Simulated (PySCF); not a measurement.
Screening by computed properties: pick the candidate that meets the target.

Each SMILES stands for a single optimised conformer of the isolated species, non-relativistic unless stated; the electronic structure was computed with PySCF and density fitting.

Dipoles, sizes and rotational constants follow the conformer. The torsions of the flexible species, by atom-mapped SMILES:
- `[CH3:1][CH2:2][CH2:3][C:4](=[O:5])[C:6]([CH3:7])=[O:8]`: C1–C2–C3–C4 178°, C2–C3–C4–O5 -1°, C3–C4–C6–C7 -175°
- `[CH3:1][CH2:2]/[CH:3]=[C:4](\[CH3:5])[C:6](=[O:7])[OH:8]`: C1–C2–C3–C4 113°, C3–C4–C6–O7 178°, H–O8–C6–C4 180°
- `[O:1]=[C:2]([OH:3])[C:4]#[C:5][CH2:6][SiH3:7]`: H–O3–C2–O1 0°
- `[CH3:1][CH2:2][C:3]([CH3:4])([CH3:5])[O:6][SiH3:7]`: C1–C2–C3–C4 -60°, C2–C3–O6–Si7 -179°
- `[CH3:1][CH2:2][C:3](=[O:4])[O:5][CH:6]1[CH2:7][CH2:8]1`: C1–C2–C3–O4 -28°, C2–C3–O5–C6 178°, C3–O5–C6–C7 -146°
- `[CH2:1]=[CH:2][O:3][C:4](=[O:5])[CH2:6][CH2:7][CH3:8]`: C1–C2–O3–C4 180°, C2–O3–C4–O5 0°, O3–C4–C6–C7 180°, C4–C6–C7–C8 180°

The conformers of `CO[C@@H]1CC[C@@H]2O[C@@H]21` aren't listed.

(1) Wanted: dipole moment below 1.6 D (PBE0/def2-SVPD) and lowest triplet excitation (Tamm–Dancoff) below 4 eV (TDA PBE0/def2-SVPD), at GFN2-xTB geometries. Which candidate meets both?
A. `CCC(C)(C)O[SiH3]`
B. `C(#CC[SiH3])C(O)=O`
C. `CCC(=O)OC1CC1`
D. `CC/C=C(\C)C(=O)O`
E. `CCCC(=O)C(C)=O`

(2) Wanted: HOMO energy between -7.8 eV and -7.2 eV (PBE0/def2-SVPD) and static isotropic polarisability above 76 au (PBE0/def2-SVPD), at GFN2-xTB geometries. Which candidate meets both?
A. `CC/C=C(\C)C(=O)O`
B. `O=C(O)C#CC[SiH3]`
C. `CO[C@@H]1CC[C@@H]2O[C@@H]21`
D. `CCCC(=O)C(C)=O`

(3) Wanted: HOMO–LUMO gap between 6.9 eV and 8.2 eV (PBE0/def2-SVPD) and electronic spatial extent ⟨r²⟩ about the centre of nuclear charge below 1400 bohr² (PBE0/def2-SVPD), at GFN2-xTB geometries. Which candidate meets both?
A. `CCC(=O)OC1CC1`
B. `CCC(C)(C)O[SiH3]`
C. `CC/C=C(\C)C(=O)O`
D. `CCCC(=O)C(C)=O`
E. `C=COC(=O)CCC`
F. `C(C#CC(O)=O)[SiH3]`

(4) Wanted: smallest rotational constant above 1.1 GHz (GFN2-xTB) and lowest singlet excitation above 4 eV (TDDFT PBE0/def2-SVPD), at GFN2-xTB geometries. Which candidate meets both?
A. `CCCC(=O)C(C)=O`
B. `CC/C=C(\C)C(=O)O`
C. `O=C(C#CC[SiH3])O`
D. `CCC(C)(C)O[SiH3]`

Results:

(1) E. Computed values:
```csv
species,dipole moment,lowest triplet excitation (Tamm–Dancoff)
CCCC(=O)C(C)=O,0.39 D,2.14 eV
CCC(C)(C)O[SiH3],1.23 D,6.69 eV
CCC(=O)OC1CC1,2.01 D,5.48 eV
CC/C=C(\C)C(=O)O,2.65 D,3.60 eV
C(#CC[SiH3])C(O)=O,2.87 D,4.31 eV
```

(2) A. Computed values:
```csv
species,HOMO energy,static isotropic polarisability
O=C(O)C#CC[SiH3],-7.97 eV,86.1 au
CC/C=C(\C)C(=O)O,-7.53 eV,82.7 au
CO[C@@H]1CC[C@@H]2O[C@@H]21,-7.28 eV,74.3 au
CCCC(=O)C(C)=O,-7.17 eV,77.3 au
```

(3) A. Computed values:
```
           species  HOMO–LUMO gap  electronic spatial extent ⟨r²⟩ about the centre of nuclear charge
    CCCC(=O)C(C)=O        4.71 eV                                                         1330 bohr²
  CC/C=C(\C)C(=O)O        6.31 eV                                                         1244 bohr²
C(C#CC(O)=O)[SiH3]        6.72 eV                                                         1489 bohr²
      C=COC(=O)CCC        6.99 eV                                                         1499 bohr²
     CCC(=O)OC1CC1        8.12 eV                                                         1300 bohr²
  CCC(C)(C)O[SiH3]        8.28 eV                                                         1122 bohr²
```

(4) D. Computed values:
```csv
species,smallest rotational constant,lowest singlet excitation
O=C(C#CC[SiH3])O,0.755 GHz,4.82 eV
CCCC(=O)C(C)=O,0.876 GHz,2.71 eV
CC/C=C(\C)C(=O)O,0.952 GHz,4.97 eV
CCC(C)(C)O[SiH3],1.268 GHz,6.96 eV
```

Time and hardware: 7 timed runs behind this (TDDFT PBE0/def2-SVPD; inputs of 13 to 21 atoms) took 32 to 87 s of wall time each (median 54 s), on one thread of various Arm Neoverse and Intel Xeon processors. The hosts were shared with other jobs.
